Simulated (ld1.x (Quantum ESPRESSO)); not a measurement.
**Ac TM: all-electron and pseudo phase curves**

actinium, norm-conserving Troullier–Martins (Kleinman–Bylander form), made with ld1.x (Quantum ESPRESSO) 7.5 (PBE, scalar-relativistic). Core [Xe] 4f14 5d10, reference 5f0 6s2 6p6 6d1 7s1 7p0 (charge +1). Waves: 6s (bound): rc 2.40 bohr; 6p (bound): rc 2.45 bohr; 6d (bound): rc 4.10 bohr; 5f (bound, empty): rc 2.42 bohr. Local part: all-electron potential smoothed inside 3.45 bohr (lloc = -1). Core correction: none.

Occupied shells without a wave of their own: 7s. They enter only through the test configuration that unscreens the potential.

The phase is arctan(r·u′/u) with u = r·R(r), unwrapped; energies in Ry, scanned from -5 to 5 Ry. A pole is an energy at which the radial function vanishes at the test radius. The pseudo phase is shifted by a multiple of π to meet the all-electron one at the reference energy, and phase errors are pseudo minus all-electron; the curves can meet again beyond the range given. Levels narrower than the energy grid can be missing from the lists of poles. n/a: not evaluated, since a narrow level or a reset projector energy made the automatic matching unsafe.

| channel | radius (bohr) | reference energy (Ry) | poles, all-electron | poles, pseudo | unbroken range about the reference energy with phases within 0.05 rad | phase error 1 Ry above the reference energy (rad) |
| --- | --- | --- | --- | --- | --- | --- |
| s | 4.45 | -3.41 | -0.06, 3.16 | -0.48, 1.39 | n/a | n/a |
| p | 4.45 | -1.90 | -1.88, 0.73, 4.25 | -1.88, 0.67, 3.46 | below 1.4 | -0.000 |
| d | 4.45 | -0.55 | -0.34, 2.08 | -0.34, 1.99 | below 0.6 | -0.018 |
| f | 4.45 | -0.41 | -0.37, 1.34, 4.21 | -0.37, 1.54 | below 0.1 | +0.164 |

The potential misses its own reference levels by up to 1.7 eV, so it is not fit for use.

Phases in the p channel:

```csv
E (Ry),all-electron,pseudo
-5.00,1.462,1.462
-4.74,1.459,1.459
-4.48,1.455,1.455
-4.22,1.450,1.450
-3.96,1.446,1.446
-3.70,1.440,1.440
-3.44,1.434,1.434
-3.18,1.427,1.427
-2.92,1.417,1.417
-2.66,1.406,1.406
-2.40,1.391,1.391
-2.14,1.362,1.362
-1.88,-1.599,-1.599
-1.62,-1.771,-1.771
-1.36,-1.814,-1.814
-1.10,-1.870,-1.870
-0.84,-1.969,-1.970
-0.58,-2.209,-2.212
-0.32,-3.124,-3.152
-0.06,-4.230,-4.250
0.20,-4.526,-4.538
0.46,-4.643,-4.654
0.72,-4.711,-4.724
0.98,-4.762,-4.781
1.24,-4.812,-4.842
1.50,-4.871,-4.933
1.76,-4.965,-5.145
2.02,-5.178,-6.221
2.28,-6.060,-7.433
2.54,-7.301,-7.663
2.80,-7.593,-7.752
3.06,-7.700,-7.802
3.32,-7.756,-7.838
3.58,-7.793,-7.868
3.84,-7.820,-7.898
4.10,-7.842,-7.932
4.36,-7.862,-7.980
4.62,-7.881,-8.066
4.88,-7.900,-8.311
```

Time and hardware: the calculation behind this took 2.7 s of wall time on one thread (processor not recorded).
